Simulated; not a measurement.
Program: an electronic-structure code.

Input file:

```yaml
crystal:
  periodic: [false, false, false]
  atoms:
    - { symbol: B, position_ang: [0.07182, -0.299485, 0.285018] }
    - { symbol: "N", position_ang: [0.077904, -0.308603, 1.6992] }
    - { symbol: H, position_ang: [-0.757738, -0.515794, 2.244577] }
    - { symbol: H, position_ang: [0.943142, -0.286704, 2.242968] }
    - { symbol: F, position_ang: [1.232723, -0.206248, -0.380668] }
    - { symbol: H, position_ang: [-0.970552, -0.432908, -0.328579] }
    - { symbol: O, position_ang: [-0.390129, 2.496317, 0.604957] }
    - { symbol: H, position_ang: [-1.307201, 2.36492, 0.299609] }
    - { symbol: H, position_ang: [0.22182, -0.199485, 0.285018] }
basis:
  gaussian: { orbitals: def2-SVP }
hamiltonian:
  xc: pbe
  dispersion: d4
neb:
  order_check: false
  images: 9
  f_tol: 0.03
  max_iterations: 8
  final_atoms:
    - { symbol: B, position_ang: [-0.19849981, 0.47919614, 0.22648671] }
    - { symbol: "N", position_ang: [0.09960692, 0.11946007, 1.83488237] }
    - { symbol: H, position_ang: [-0.77657939, -0.05151564, 2.34585143] }
    - { symbol: H, position_ang: [0.71099398, -0.70204454, 1.92806124] }
    - { symbol: F, position_ang: [1.08515598, 0.42379345, -0.34472058] }
    - { symbol: H, position_ang: [-0.93846664, -0.43784211, -0.17344409] }
    - { symbol: O, position_ang: [-0.76148547, 1.78792167, 0.34948093] }
    - { symbol: H, position_ang: [-1.18618573, 2.04610074, -0.48410194] }
    - { symbol: H, position_ang: [0.56846015, 0.93463024, 2.26030292] }
  initial_path: idpp
```

Command:

```bash
$ dft run input.yaml --threads 1 --pin off --max-ram 2048MiB --backend cpu --events-out ev --progress --plain --runs-dir out
```

Problem. Is this a sound run?

Solution. The last atom was typed 0.18 Å from the first. The program accepted the input, but its numbers aren't properties of this system. The run was cut off at its time limit.

```
WARN: NEB end point (image 0): max|allowed force component| = 1.383e3 eV/Å (the criterion of neb.relax_end_points is 1.000e-2). That is over neb.f_tol: it is no minimum, so the barrier can be far off. Relax it first
NEB end point (image 10): max|allowed force component| = 1.727e-2 eV/Å (the criterion of neb.relax_end_points is 1.000e-2)
NEB iter   1: max|band force component| = 2.300e2 eV/Å  barrier→ = 0.0000 eV  barrier← = 205.8717 eV  Δτ_max = 0.2000 Å  (717 SCF iters)
NEB iter   2: max|band force component| = 3.030e1 eV/Å  barrier→ = 0.0000 eV  barrier← = 205.8717 eV  Δτ_max = 0.2000 Å  (336 SCF iters)
Error: SIGTERM received: run cancelled behind 388 evaluations of the mean field
```

Cost: the PBE-D4/def2-SVP path search behind this (9 atoms in its input) was stopped at its time limit after 90 s of wall time on one thread of Arm Neoverse N1, with a peak memory of 0.11 GiB. The host was shared, and the program was a development build.
